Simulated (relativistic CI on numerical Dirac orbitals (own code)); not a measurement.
Mt⁸⁹⁺: sensitivity of the levels to the model

Base calculation: Dirac-Coulomb-Breit CI, separate exchange-only KLI orbitals for each configuration, model QED (radiative potential, 1s self-energy scaled to tabulated hydrogen-like ionisation energies), unscaled Slater integrals.

Configurations in the expansion (outside the closed core [Ne]): 3s2 3p6 3d2, 3s2 3p5 3d3, 3s 3p6 3d3, 3s2 3p6 3d 4s, 3s2 3p6 3d 4p, 3s2 3p6 3d 4d, 3s2 3p5 3d2 4s, 3s2 3p6 3d 4f, 3s2 3p6 4s2, 3s2 3p5 3d2 4p, 3s2 3p6 4s 4p, 3p6 3d4, 3p5 3d5, 3p5 3d4 4s. Double excitations out of closed p, d and f shells are left out; levels of such configurations are missing from the list, as are those of other unlisted configurations, and high levels can miss mixing partners. These lack a partner that the ground configuration has and come out too high: 3s2 3p5 3d2 4p.

Variants: (1) Breit term removed; (2) QED terms removed. Shifts of the energy above 3s2 3p6 3d2 3F_2, in eV, for the lowest level and the first level of each name with at least 55 % of one term (blank where a level changes its place among those of its configuration and J or its character, or is not in the variant):

```
            Level     Base    Δ(1)   Δ(2)
 3s2 3p6 3d2 3F_2     0.00    0.00   0.00
 3s2 3p6 3d2 3P_0    43.01   -3.90   0.00
 3s2 3p6 3d2 3F_3   450.52   +8.12  -0.88
 3s2 3p6 3d2 1G_4   472.32  +11.13  -0.88
 3s2 3p6 3d2 3P_1   478.45   +4.28  -0.88
 3s2 3p6 3d2 3F_4   913.73  +16.86  -1.76
 3s2 3p6 3d2 1S_0   970.80   +9.96  -1.76
3s2 3p5 3d3 3I°_7  1367.28  +29.43  +3.48
```

At this charge energies of transitions that change n are usually good to better than 1 %, and those within a shell (Δn = 0) to a few per cent.

Ionisation energy from the two ground configurations alone: base 13671.7 eV; Breit term removed 13690.1 eV. The NIST ASD value (theoretical) is 13700 eV.

LS names give the leading component of a level, which can be under half, so a name can repeat, a term be missing and a line seem to break the LS rules.

Cost: 3 timed runs behind this needed 0.38 to 0.6 s of wall time each, on one thread of Intel Xeon 6975P-C (Granite Rapids). The hosts were shared with other jobs, which can slow a run.
